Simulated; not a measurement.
Results of a calculation; reference values are marked as such.
All-electron atom: the astatine ion At27+ in [Kr] 4d10 4f12.

Code: a radial shooting solver on a logarithmic mesh with Libxc functionals. Model: non-relativistic Kohn-Sham, TPSS, spin-polarised, spherical densities, point nucleus; open shells are filled with parallel spins first (spin-orbit coupling, left out, can overturn this in heavy ions); meta-GGA in the generalised Kohn-Sham scheme; relativity is left out, which matters for an element this heavy.

Energy parts (hartree):
total: -20950.3793
kinetic: 20946.8195
electron-nucleus: -48119.6355
Hartree: 6576.9797
exchange-correlation: -354.5430

Orbitals (lengths in bohr, moments of r in powers of bohr; r(90%) holds 90 % of the orbital's charge):
1s down: occ. 1; eigenvalue (hartree) -3159.895; r(90%) 0.0316
1s up: occ. 1; eigenvalue (hartree) -3159.894; r(90%) 0.0316
2s up: occ. 1; eigenvalue (hartree) -560.6548; r(90%) 0.114
2s down: occ. 1; eigenvalue (hartree) -560.6521; r(90%) 0.114
2p up: occ. 3; eigenvalue (hartree) -541.6370; r(90%) 0.102
2p down: occ. 3; eigenvalue (hartree) -541.6353; r(90%) 0.102
3s up: occ. 1; eigenvalue (hartree) -156.9958; r(90%) 0.272
3s down: occ. 1; eigenvalue (hartree) -156.9024; r(90%) 0.272
3p up: occ. 3; eigenvalue (hartree) -147.8991; r(90%) 0.264
3p down: occ. 3; eigenvalue (hartree) -147.8144; r(90%) 0.264
3d up: occ. 5; eigenvalue (hartree) -131.0015; r(90%) 0.238
3d down: occ. 5; eigenvalue (hartree) -130.9399; r(90%) 0.238
4s up: occ. 1; eigenvalue (hartree) -56.41867; r(90%) 0.566
4s down: occ. 1; eigenvalue (hartree) -56.30914; r(90%) 0.566
4p up: occ. 3; eigenvalue (hartree) -52.32160; r(90%) 0.572
4p down: occ. 3; eigenvalue (hartree) -52.21050; r(90%) 0.572
4d up: occ. 5; eigenvalue (hartree) -44.77134; r(90%) 0.581
4d down: occ. 5; eigenvalue (hartree) -44.65495; r(90%) 0.582
4f up: occ. 7; eigenvalue (hartree) -34.53096; r(90%) 0.584
4f down: occ. 5; eigenvalue (hartree) -34.39859; r(90%) 0.585
5s up: occ. 0; eigenvalue (hartree) -27.94494; r(90%) 1.04
5s down: occ. 0; eigenvalue (hartree) -27.89985; r(90%) 1.04
5p up: occ. 0; eigenvalue (hartree) -26.20166; r(90%) 1.07
5p down: occ. 0; eigenvalue (hartree) -26.15821; r(90%) 1.07

The highest occupied level is 4f down at -936.03 eV. The density falls to 0.001 e/bohr^3 at r = 1.24 bohr. Virial ratio -V/T = 2.00017. Spin moment in Bohr magnetons: 2. Summed over all electrons, <r^2> = 5.869 bohr^2, which gives a Langevin (diamagnetic) susceptibility term of -4.65 x 10^-6 cm^3/mol. For comparison, the ionisation energy in NIST's Atomic Spectra Database is 920 eV (theoretical). In exact Kohn-Sham theory the highest level is minus the ionisation energy, but local and semilocal functionals leave it too shallow, through self-interaction and a potential that decays too fast; potentials with the right tail come closer. The spin density at the nucleus is -2.768 e/bohr^3 (1s 0.002, 2s -0.492, 3s -5.139, 4s 2.860).

Timing: the calculation behind this took 0.21 s of wall time on one thread (processor not recorded).
